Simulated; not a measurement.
Program: an electronic-structure code. Geometries: PBE0-D4/def2-TZVP. ΔE: electronic, gas phase. CCSD(T)/CBS is the MP2 limit (def2-TZVPP, def2-QZVPP) plus CCSD(T) − MP2 in def2-TZVPP, frozen cores. This one scheme is used for every species. DFT in def2-TZVPP. B3LYP here is the variant with VWN-RPA as its local correlation; programs differ in this. HSE06 is defined as in plane-wave codes. Each species was taken in one conformer, which may not be the lowest.

`NBNC=O` + HCl → `NBCl` + `NC=O`  (ligand exchange at a B–N bond)

```tsv
level	ΔE (kJ/mol)	difference from CCSD(T)/CBS
LDA (SPW92)	-12.3	-2.4
PBE-D4	-16.5	-6.6
revPBE-D4	-15.4	-5.5
r2SCAN-D4	-15.7	-5.8
B97M-V	-15.3	-5.4
PBE0-D4	-15.1	-5.2
B3LYP-D4	-11.7	-1.8
r2SCANh-D4	-15.3	-5.4
r2SCAN0-D4	-14.7	-4.8
HSE06-D4	-15.2	-5.3
BHLYP-D4	-10.6	-0.7
CAM-B3LYP-D4	-10.1	-0.2
ωB97X-V	-13.6	-3.7
ωB97M-V	-13.0	-3.1
B2PLYP	-13.3	-3.4
PBE-QIDH	-14.3	-4.4
PBE	-18.4	-8.5
BLYP	-16.0	-6.1
r2SCAN	-16.5	-6.6
PBE0	-16.8	-6.9
B3LYP	-14.4	-4.5
r2SCANh	-16.1	-6.2
r2SCAN0	-15.6	-5.7
HSE06	-16.8	-6.9
BHLYP	-12.3	-2.4
LC-ωPBE	-15.3	-5.4
RPA@PBE/def2-TZVPP	-6.6	3.3
MP2/def2-SVP	-12.0	-2.1
CCSD/def2-SVP	-8.6	1.3
CCSD(T)/def2-SVP	-8.5	1.4
HF/def2-TZVPP	-11.8	-1.9
MP2/def2-TZVPP	-12.3	-2.4
SCS-MP2/def2-TZVPP	-10.6	-0.7
CCSD/def2-TZVPP	-7.5	2.4
CCSD(T)/def2-TZVPP	-8.1	1.8
HF/def2-QZVPP	-11.1	-1.2
MP2/def2-QZVPP	-13.1	-3.2
SCS-MP2/def2-QZVPP	-11.5	-1.6
HF/CBS(def2)	-11.0	-1.1
MP2/CBS(def2)	-14.1	-4.2
CCSD(T)/CBS	-9.9	0
```

Largest T1 diagnostic among the species: 0.016.

Leaving LDA and LC-ωPBE aside and taking each functional with its dispersion term where it has one, the values spread over 6.3 kJ/mol, from PBE-D4 to CAM-B3LYP-D4. LDA lies +6.1 kJ/mol from PBE without D4. From BLYP to BHLYP (50 % exact exchange), in def2-TZVPP and without D4, ΔE moves by +3.7 kJ/mol.

CCSD(T)/CBS has its own doubt, a few kJ/mol and more with outer-core shells, so smaller differences from it don't rank the levels.

Wall times of runs on species here (2 to 10 atoms): CCSD(T)/def2-QZVPP single point, 0.95 s on 2 threads; PBE0-D4/def2-TZVPP single point (4 runs), 0.2 to 5.5 s each on 2 to 4 threads; LC-wPBE/def2-TZVPP single point (2 runs), 0.45 to 5.5 s each on 2 to 4 threads; r2SCAN-D4/def2-TZVPP single point (4 runs), 0.55 to 11 s each on 2 to 4 threads; wB97M-V/def2-TZVPP single point (4 runs), 0.8 to 24 s each on 2 to 4 threads; PBE0-D4/def2-TZVP vibrational analysis (4 runs), 1.5 s to 4.6 min each on 2 to 4 threads. They ran on AMD EPYC 9R45 or Arm Neoverse N1 (where recorded). Some hosts were shared, and the program was a development build.
